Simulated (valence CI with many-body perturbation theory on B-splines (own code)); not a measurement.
**Cm¹⁴⁺: calculated level list**

Computed by configuration interaction combined with many-body perturbation theory (CI+MBPT): four valence electrons over a frozen Dirac-Fock core [Xe] 4f14 5d10, radial functions for each j: 8 s, 8 p, 9 d, 9 f, 6 g, 3 h, 2 i, with the one-electron correlation potential Σ1, the two-electron term Σ2, the three-electron term Σ3, Breit, model QED; selected CI, second order for the rest, scaled by the run's own slope (own B-spline code, finite nucleus).

No measured spectrum was set against this ion. As an estimate, terms of the open shell hold to a few per cent of their energy, and close levels can change places; configurations with another count of f electrons can be misplaced by thousands of cm⁻¹. Core correlation moves these levels by up to 30000 cm⁻¹, and in measured spectra 5 to 20 % of such shifts remained as error; rates that hang on mixing are uncertain with them.

Levels 1 to 45 of 71, with energies above the lowest level, (6s^2 6p1/2^2) J=0. "Leading %" is the weight of the configuration and term that name the level; weights of strongly mixed levels are sums over their largest components and can fall short. In the jj column 3d3/2^4 stands for four electrons in 3d with j = 3/2. Lifetimes count E1, E2, E3, M1 and M2 decay at the calculated energies, and are blank where another channel may lead or the interval is too uncertain; long ones can be off by a factor of two.

| No. | Configuration | Term | J | E (eV) | Leading % | g | Second component | Lifetime | Leading jj |
| --- | --- | --- | --- | --- | --- | --- | --- | --- | --- |
| 1 | 6s²6p² | ³P | 0 | 0.000 | 70 |  | 28 % 6s²6p² ¹S |  | 6s^2 6p1/2^2 (98 %) |
| 2 | 5f6s²6p | ³G | 3 | 5.971 | 71 | 0.829 | 21 % 5f6s²6p ¹F |  | 5f5/2 6s^2 6p1/2 (99 %) |
| 3 | 5f6s²6p | ³F | 2 | 6.972 | 49 | 0.867 | 28 % 5f6s²6p ¹D | 90.2 ms | 5f5/2 6s^2 6p1/2 (97 %) |
| 4 | 5f6s²6p | ³D | 3 | 8.467 | 49 | 1.188 | 32 % 5f6s²6p ³F | 40.7 ms | 5f7/2 6s^2 6p1/2 (98 %) |
| 5 | 5f6s²6p | ³G | 4 | 8.757 | 42 | 1.089 | 28 % 5f6s²6p ¹G | 7.46 ms | 5f7/2 6s^2 6p1/2 (96 %) |
| 6 | 5f²6s² | ³H | 4 | 14.083 | 87 | 0.825 | 11 % 5f²6s² ¹G | 13.2 ms | 5f5/2^2 6s^2 (95 %) |
| 7 | 5f²6s² | ³F | 2 | 15.166 | 81 | 0.731 | 15 % 5f²6s² ¹D | 12.5 ms | 5f5/2^2 6s^2 (87 %) |
| 8 | 5f²6s² | ³H | 5 | 15.810 | 99 | 1.032 |  | 12.5 ms | 5f5/2 5f7/2 6s^2 (99 %) |
| 9 | 5f²6s² | ³F | 3 | 16.519 | 98 | 1.082 |  |  | 5f5/2 5f7/2 6s^2 (98 %) |
| 10 | 5f²6s² | ¹G | 4 | 16.619 | 44 | 1.092 | 44 % 5f²6s² ³F | 4.14 ms | 5f5/2 5f7/2 6s^2 (94 %) |
| 11 | 5f²6s² | ³H | 6 | 17.219 | 88 | 1.147 | 11 % 5f²6s² ¹I | 23.9 ms | 5f7/2^2 6s^2 (55 %) |
| 12 | 5f²6s² | ¹D | 2 | 18.001 | 45 | 1.130 | 34 % 5f²6s² ³P | 2.57 ms | 5f5/2 5f7/2 6s^2 (78 %) |
| 13 | 5f²6s² | ³P | 0 | 18.190 | 89 |  | 9 % 5f²6s² ¹S |  | 5f5/2^2 6s^2 (83 %) |
| 14 | 5f²6s² | ³F | 4 | 18.469 | 54 | 1.131 | 42 % 5f²6s² ¹G | 2.66 ms | 5f7/2^2 6s^2 (98 %) |
| 15 | 5f²6s² | ³P | 1 | 18.632 | 82 | 1.500 | 17 % 6s²6p² ³P | 107 μs | 5f5/2 5f7/2 6s^2 (82 %) |
| 16 | 5f²6s² | ¹I | 6 | 19.355 | 88 | 1.018 | 11 % 5f²6s² ³H | 8.54 ms | 5f5/2 5f7/2 6s^2 (55 %) |
| 17 | 5f²6s² | ³P | 2 | 20.397 | 63 | 1.310 | 32 % 5f²6s² ¹D | 3.70 ms | 5f7/2^2 6s^2 (89 %) |
| 18 | 6s²6p² | ³P | 1 | 20.744 | 82 | 1.500 | 17 % 5f²6s² ³P | 22.0 μs | 6s^2 6p1/2 6p3/2 (82 %) |
| 19 | 6s²6p² | ¹D | 2 | 21.699 | 56 | 1.161 | 33 % 6s²6p² ³P | 94.7 μs | 6s^2 6p1/2 6p3/2 (89 %) |
| 20 | 5f²6s² | ¹S | 0 | 24.358 | 88 |  | 9 % 5f²6s² ³P |  | 5f7/2^2 6s^2 (82 %) |
| 21 | 5f6s²6p | ³F | 3 | 27.176 | 41 | 0.973 | 31 % 5f6s²6p ¹F | 18.8 μs | 5f5/2 6s^2 6p3/2 (97 %) |
| 22 | 5f6s²6p | ³D | 2 | 28.245 | 47 | 0.940 | 42 % 5f6s²6p ³F | 18.1 μs | 5f5/2 6s^2 6p3/2 (96 %) |
| 23 | 5f6s²6p | ³G | 4 | 28.302 | 53 | 1.111 | 34 % 5f6s²6p ³F | 18.2 μs | 5f5/2 6s^2 6p3/2 (75 %) |
| 24 | 5f6s²6p | ³D | 1 | 28.922 | 99 | 0.497 |  | 16.9 μs | 5f5/2 6s^2 6p3/2 (99 %) |
| 25 | 5f6s²6p | ³D | 3 | 29.713 | 47 | 1.173 | 32 % 5f6s²6p ¹F | 18.2 μs | 5f7/2 6s^2 6p3/2 (97 %) |
| 26 | 5f6s²6p | ³G | 5 | 29.846 | 99 | 1.199 |  | 18.5 μs | 5f7/2 6s^2 6p3/2 (99 %) |
| 27 | 5f6s²6p | ¹G | 4 | 30.293 | 59 | 1.095 | 37 % 5f6s²6p ³F | 17.8 μs | 5f7/2 6s^2 6p3/2 (74 %) |
| 28 | 5f6s²6p | ¹D | 2 | 31.793 | 61 | 1.047 | 30 % 5f6s²6p ³D | 15.7 μs | 5f7/2 6s^2 6p3/2 (95 %) |
| 29 | 5f6s6p² | ⁵G° | 2 | 32.165 | 40 | 0.616 | 36 % 5f6s6p² ³F° | 308 ps | 5f5/2 6s 6p1/2^2 (93 %) |
| 30 | 5f6s6p² | ³F° | 3 | 32.696 | 27 | 1.095 | 21 % 5f6s6p² ⁵G° | 294 ps | 5f5/2 6s 6p1/2^2 (86 %) |
| 31 | 5f6s6p² | ³F° | 4 | 34.658 | 32 | 1.278 | 22 % 5f6s6p² ⁵D° | 304 ps | 5f7/2 6s 6p1/2^2 (92 %) |
| 32 | 5f6s6p² | ³G° | 3 | 35.910 | 31 | 0.989 | 22 % 5f6s6p² ¹F° | 238 ps | 5f7/2 6s 6p1/2^2 (84 %) |
| 33 | 5f²6s6p | ⁵I° | 4 | 36.630 | 62 | 0.700 | 21 % 5f²6s6p ³H° | 2.74 ns | 5f5/2^2 6s 6p1/2 (94 %) |
| 34 | 5f²6s6p | ⁵G° | 2 | 38.004 | 59 | 0.554 | 17 % 5f²6s6p ³F° | 4.42 ns | 5f5/2^2 6s 6p1/2 (81 %) |
| 35 | 5f²6s6p | ⁵I° | 5 | 38.213 | 54 | 0.957 | 15 % 5f²6s6p ⁵H° | 960 ps | 5f5/2^2 6s 6p1/2 (58 %) |
| 36 | 5f²6s6p | ⁵G° | 3 | 39.131 | 53 | 1.012 | 20 % 5f²6s6p ⁵F° | 1.65 ns | 5f5/2 5f7/2 6s 6p1/2 (67 %) |
| 37 | 5f²6s6p | ⁵H° | 3 | 39.298 | 47 | 0.665 | 33 % 5f²6s6p ³G° | 554 ps | 5f5/2^2 6s 6p1/2 (77 %) |
| 38 | 5f²6s6p | ³G° | 4 | 39.484 | 28 | 1.018 | 24 % 5f²6s6p ⁵H° | 827 ps | 5f5/2 5f7/2 6s 6p1/2 (69 %) |
| 39 | 5f²6s6p | ³G° | 5 | 39.565 | 21 | 1.100 | 18 % 5f²6s6p ⁵G° | 989 ps | 5f5/2 5f7/2 6s 6p1/2 (66 %) |
| 40 | 5f²6s6p | ³G° | 4 | 39.735 | 21 | 1.106 | 14 % 5f²6s6p ⁵G° | 1.04 ns | 5f5/2^2 6s 6p1/2 (46 %) |
| 41 | 5f²6s6p | ⁵F° | 1 | 39.815 | 44 | 0.368 | 40 % 5f²6s6p ³D° | 466 ps | 5f5/2^2 6s 6p1/2 (76 %) |
| 42 | 5f²6s6p | ³D° | 2 | 39.965 | 28 | 1.065 | 23 % 5f²6s6p ⁵F° | 577 ps | 5f5/2^2 6s 6p1/2 (75 %) |
| 43 | 5f²6s6p | ⁵I° | 6 | 40.064 | 38 | 1.124 | 31 % 5f²6s6p ⁵H° | 1.26 ns | 5f5/2 5f7/2 6s 6p1/2 (73 %) |
| 44 | 5f²6s6p | ³D° | 3 | 40.515 | 22 | 1.203 | 20 % 5f²6s6p ⁵D° | 568 ps | 5f5/2^2 6s 6p1/2 (53 %) |
| 45 | 5f²6s6p | ³D° | 2 | 41.031 | 22 | 1.303 | 13 % 5f²6s6p ⁵P° | 2.22 ns | 5f5/2 5f7/2 6s 6p1/2 (75 %) |

Where two levels of one J and parity lie close, their mixing, g and order are uncertain.

The ionisation energy to 6s²6p ²P°1/2 of the next ion comes out as 250.37 eV (NIST: 253 ± 12 eV (theoretical)). All 71 levels together are meant to be complete up to 44.701 eV.

The calculation behind this needed 7.3 min (wall time) on one thread of Intel Xeon at 2.3 GHz. The host was shared, so the time is rough.
